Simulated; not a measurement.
# Molecular dynamics of C2H5AlFNO

Input file:

```yaml
crystal:
  periodic: [false, false, false]
  atoms:
    - { symbol: C, position_ang: [-0.423264, -1.791627, 1.059644] }
    - { symbol: "N", position_ang: [-0.383321, -0.468914, 0.442044] }
    - { symbol: C, position_ang: [0.553972, -0.052104, -0.291244] }
    - { symbol: F, position_ang: [1.687548, -0.887478, -0.576766] }
    - { symbol: Al, position_ang: [0.592112, 1.746838, -1.121768] }
    - { symbol: O, position_ang: [-0.758255, 2.753508, -0.820016] }
    - { symbol: H, position_ang: [-0.506557, -1.661734, 2.142706] }
    - { symbol: H, position_ang: [0.449008, -2.410356, 0.830633] }
    - { symbol: H, position_ang: [-1.331678, -2.299663, 0.722823] }
    - { symbol: H, position_ang: [1.772873, 2.298462, -2.028234] }
    - { symbol: H, position_ang: [-1.587236, 2.716166, -0.339424] }
basis:
  gaussian: { orbitals: "6-31G" }
hamiltonian:
  xc: pbe0
  dispersion: d4
md:
  timestep: 0.5
  n_steps: 184
  ensemble: nve
  temperature: 1000.0
  initial_velocities: maxwell_boltzmann
  seed: 99199
  masses: [{ species: H, mass: 3.016 }]
scf:
  lower_state_search: "off"
```

Run as:

```bash
$ dft run input.yaml --threads 1 --pin off --max-ram 2048MiB --backend cpu --events-out ev --progress --plain --runs-dir out
```

It starts from a relaxed structure.

Output, in part (one step line in 4, the closing report, with atoms numbered from 0):

```
md step     0: t =     0.00 fs  T =  1000.0 K  F+E_penalty+E_count = -14991.55979721 eV  E_kin = 1.163340 eV  conserved = -14990.39645722 eV  (15 SCF iters)
md step     4: t =     2.00 fs  T =   849.5 K  F+E_penalty+E_count = -14991.38378709 eV  E_kin = 0.988272 eV  conserved = -14990.39551524 eV  (22 SCF iters)
md step     8: t =     4.00 fs  T =   599.7 K  F+E_penalty+E_count = -14991.09169714 eV  E_kin = 0.697665 eV  conserved = -14990.39403212 eV  (21 SCF iters)
md step    12: t =     6.00 fs  T =   509.2 K  F+E_penalty+E_count = -14990.98726481 eV  E_kin = 0.592396 eV  conserved = -14990.39486924 eV  (22 SCF iters)
md step    16: t =     8.00 fs  T =   457.7 K  F+E_penalty+E_count = -14990.92775336 eV  E_kin = 0.532514 eV  conserved = -14990.39523977 eV  (22 SCF iters)
md step    20: t =    10.00 fs  T =   356.8 K  F+E_penalty+E_count = -14990.80964823 eV  E_kin = 0.415053 eV  conserved = -14990.39459573 eV  (22 SCF iters)
md step    24: t =    12.00 fs  T =   317.7 K  F+E_penalty+E_count = -14990.76364746 eV  E_kin = 0.369618 eV  conserved = -14990.39402961 eV  (15 SCF iters)
md step    28: t =    14.00 fs  T =   446.1 K  F+E_penalty+E_count = -14990.91342512 eV  E_kin = 0.519021 eV  conserved = -14990.39440426 eV  (15 SCF iters)
md step    32: t =    16.00 fs  T =   664.8 K  F+E_penalty+E_count = -14991.16896893 eV  E_kin = 0.773434 eV  conserved = -14990.39553521 eV  (22 SCF iters)
md step    36: t =    18.00 fs  T =   758.3 K  F+E_penalty+E_count = -14991.27831442 eV  E_kin = 0.882217 eV  conserved = -14990.39609759 eV  (22 SCF iters)
md step    40: t =    20.00 fs  T =   640.9 K  F+E_penalty+E_count = -14991.14058143 eV  E_kin = 0.745536 eV  conserved = -14990.39504567 eV  (22 SCF iters)
md step    44: t =    22.00 fs  T =   509.6 K  F+E_penalty+E_count = -14990.98724534 eV  E_kin = 0.592825 eV  conserved = -14990.39442066 eV  (15 SCF iters)
md step    48: t =    24.00 fs  T =   484.3 K  F+E_penalty+E_count = -14990.95849104 eV  E_kin = 0.563404 eV  conserved = -14990.39508709 eV  (23 SCF iters)
md step    52: t =    26.00 fs  T =   450.2 K  F+E_penalty+E_count = -14990.91899268 eV  E_kin = 0.523727 eV  conserved = -14990.39526585 eV  (23 SCF iters)
md step    56: t =    28.00 fs  T =   360.5 K  F+E_penalty+E_count = -14990.81407409 eV  E_kin = 0.419370 eV  conserved = -14990.39470381 eV  (22 SCF iters)
md step    60: t =    30.00 fs  T =   320.9 K  F+E_penalty+E_count = -14990.76745718 eV  E_kin = 0.373344 eV  conserved = -14990.39411274 eV  (22 SCF iters)
md step    64: t =    32.00 fs  T =   436.4 K  F+E_penalty+E_count = -14990.90221646 eV  E_kin = 0.507630 eV  conserved = -14990.39458643 eV  (22 SCF iters)
md step    68: t =    34.00 fs  T =   614.8 K  F+E_penalty+E_count = -14991.11074583 eV  E_kin = 0.715184 eV  conserved = -14990.39556164 eV  (22 SCF iters)
md step    72: t =    36.00 fs  T =   675.9 K  F+E_penalty+E_count = -14991.18183814 eV  E_kin = 0.786328 eV  conserved = -14990.39551004 eV  (22 SCF iters)
md step    76: t =    38.00 fs  T =   630.6 K  F+E_penalty+E_count = -14991.12834675 eV  E_kin = 0.733652 eV  conserved = -14990.39469427 eV  (22 SCF iters)
md step    80: t =    40.00 fs  T =   612.3 K  F+E_penalty+E_count = -14991.10733226 eV  E_kin = 0.712334 eV  conserved = -14990.39499862 eV  (22 SCF iters)
md step    84: t =    42.00 fs  T =   584.7 K  F+E_penalty+E_count = -14991.07539046 eV  E_kin = 0.680187 eV  conserved = -14990.39520317 eV  (21 SCF iters)
md step    88: t =    44.00 fs  T =   500.3 K  F+E_penalty+E_count = -14990.97706897 eV  E_kin = 0.582077 eV  conserved = -14990.39499234 eV  (22 SCF iters)
md step    92: t =    46.00 fs  T =   405.2 K  F+E_penalty+E_count = -14990.86578823 eV  E_kin = 0.471329 eV  conserved = -14990.39445927 eV  (22 SCF iters)
md step    96: t =    48.00 fs  T =   404.1 K  F+E_penalty+E_count = -14990.86450096 eV  E_kin = 0.470091 eV  conserved = -14990.39441009 eV  (22 SCF iters)
md step   100: t =    50.00 fs  T =   496.9 K  F+E_penalty+E_count = -14990.97331091 eV  E_kin = 0.578009 eV  conserved = -14990.39530145 eV  (23 SCF iters)
md step   104: t =    52.00 fs  T =   530.0 K  F+E_penalty+E_count = -14991.01192486 eV  E_kin = 0.616595 eV  conserved = -14990.39532980 eV  (23 SCF iters)
md step   108: t =    54.00 fs  T =   497.7 K  F+E_penalty+E_count = -14990.97357032 eV  E_kin = 0.579040 eV  conserved = -14990.39453041 eV  (22 SCF iters)
md step   112: t =    56.00 fs  T =   539.1 K  F+E_penalty+E_count = -14991.02182018 eV  E_kin = 0.627193 eV  conserved = -14990.39462705 eV  (22 SCF iters)
md step   116: t =    58.00 fs  T =   639.8 K  F+E_penalty+E_count = -14991.13967448 eV  E_kin = 0.744306 eV  conserved = -14990.39536865 eV  (22 SCF iters)
md step   120: t =    60.00 fs  T =   663.6 K  F+E_penalty+E_count = -14991.16747495 eV  E_kin = 0.772044 eV  conserved = -14990.39543066 eV  (22 SCF iters)
md step   124: t =    62.00 fs  T =   596.4 K  F+E_penalty+E_count = -14991.08864947 eV  E_kin = 0.693833 eV  conserved = -14990.39481630 eV  (21 SCF iters)
md step   128: t =    64.00 fs  T =   559.9 K  F+E_penalty+E_count = -14991.04591438 eV  E_kin = 0.651398 eV  conserved = -14990.39451671 eV  (22 SCF iters)
md step   132: t =    66.00 fs  T =   599.3 K  F+E_penalty+E_count = -14991.09257975 eV  E_kin = 0.697180 eV  conserved = -14990.39539928 eV  (22 SCF iters)
md step   136: t =    68.00 fs  T =   562.4 K  F+E_penalty+E_count = -14991.04974131 eV  E_kin = 0.654216 eV  conserved = -14990.39552525 eV  (22 SCF iters)
md step   140: t =    70.00 fs  T =   419.0 K  F+E_penalty+E_count = -14990.88198738 eV  E_kin = 0.487429 eV  conserved = -14990.39455874 eV  (22 SCF iters)
md step   144: t =    72.00 fs  T =   343.8 K  F+E_penalty+E_count = -14990.79403636 eV  E_kin = 0.399978 eV  conserved = -14990.39405791 eV  (17 SCF iters)
md step   148: t =    74.00 fs  T =   429.0 K  F+E_penalty+E_count = -14990.89386599 eV  E_kin = 0.499117 eV  conserved = -14990.39474913 eV  (22 SCF iters)
md step   152: t =    76.00 fs  T =   550.0 K  F+E_penalty+E_count = -14991.03528342 eV  E_kin = 0.639852 eV  conserved = -14990.39543187 eV  (22 SCF iters)
md step   156: t =    78.00 fs  T =   573.0 K  F+E_penalty+E_count = -14991.06193394 eV  E_kin = 0.666615 eV  conserved = -14990.39531916 eV  (22 SCF iters)
md step   160: t =    80.00 fs  T =   531.7 K  F+E_penalty+E_count = -14991.01300748 eV  E_kin = 0.618572 eV  conserved = -14990.39443574 eV  (22 SCF iters)
md step   164: t =    82.00 fs  T =   584.3 K  F+E_penalty+E_count = -14991.07443011 eV  E_kin = 0.679713 eV  conserved = -14990.39471710 eV  (21 SCF iters)
md step   168: t =    84.00 fs  T =   671.1 K  F+E_penalty+E_count = -14991.17675339 eV  E_kin = 0.780775 eV  conserved = -14990.39597808 eV  (22 SCF iters)
md step   172: t =    86.00 fs  T =   575.3 K  F+E_penalty+E_count = -14991.06468823 eV  E_kin = 0.669228 eV  conserved = -14990.39545991 eV  (22 SCF iters)
md step   176: t =    88.00 fs  T =   380.2 K  F+E_penalty+E_count = -14990.83648261 eV  E_kin = 0.442282 eV  conserved = -14990.39420086 eV  (22 SCF iters)
md step   180: t =    90.00 fs  T =   323.6 K  F+E_penalty+E_count = -14990.77049836 eV  E_kin = 0.376498 eV  conserved = -14990.39400054 eV  (22 SCF iters)
md step   184: t =    92.00 fs  T =   453.0 K  F+E_penalty+E_count = -14990.92177292 eV  E_kin = 0.526971 eV  conserved = -14990.39480173 eV  (21 SCF iters)
Total energy: -14990.92180650 eV, -550.9062151773 hartree
Atom 0 at    -0.321942    -1.889611     0.949981 Å, force    -1.284116    -2.646563     3.619979 eV/Å
Atom 1 at    -0.544219    -0.661387     0.369565 Å, force     2.292492     3.174553    -2.450406 eV/Å
Atom 2 at     0.409725    -0.024290    -0.190230 Å, force     0.273146    -1.159823    -0.269791 eV/Å
Atom 3 at     1.803311    -0.775173    -0.341756 Å, force    -2.012408     1.265684     0.339052 eV/Å
Atom 4 at     0.385486     1.683392    -1.246773 Å, force     1.231602    -1.503303    -0.608686 eV/Å
Atom 5 at    -0.469726     2.989477    -0.718776 Å, force    -0.653704     0.972466     0.449533 eV/Å
Atom 6 at    -0.977713    -1.824843     1.885152 Å, force     0.820356    -0.930855    -0.946771 eV/Å
Atom 7 at     0.685865    -2.172298     1.261205 Å, force     0.304774     0.620868    -0.109490 eV/Å
Atom 8 at    -0.636124    -2.745048     0.359069 Å, force    -0.595123     0.002684    -0.353208 eV/Å
Atom 9 at     1.251185     1.719105    -2.609238 Å, force    -0.252495     0.075991     0.274432 eV/Å
Atom 10 at    -1.019877     3.447716    -0.095750 Å, force    -0.124523     0.128298     0.055356 eV/Å
Dipole moment:    -0.346245     0.132584     0.251761 e Å
```

All steps were run. The conserved energy stayed within 0.23 meV per atom of its start (net change 0.15 meV per atom), so the integration is sound. The temperature averaged 0.52 of the 1000 K drawn at the start: a run that starts near a minimum puts about half its kinetic energy into the potential. A run of 0.092 ps of so small a system gives no equilibrium averages. Limits of this set-up: no polarisation functions.

The same pairs are bonded in the first frame and the last. Pairs count as bonded within 1.25 times the sum of covalent radii (0.12 Å more for H–H).

Last frame:

```xyz
11
Properties=species:S:1:pos:R:3
C -0.322 -1.890 0.950
N -0.544 -0.661 0.370
C 0.410 -0.024 -0.190
F 1.803 -0.775 -0.342
Al 0.386 1.683 -1.247
O -0.470 2.990 -0.719
H -0.978 -1.825 1.885
H 0.686 -2.172 1.261
H -0.636 -2.745 0.359
H 1.251 1.719 -2.609
H -1.020 3.448 -0.096
```

The run took 15 min on 1 thread of Arm Neoverse N1 (shared host), peak memory 0.13 GiB.
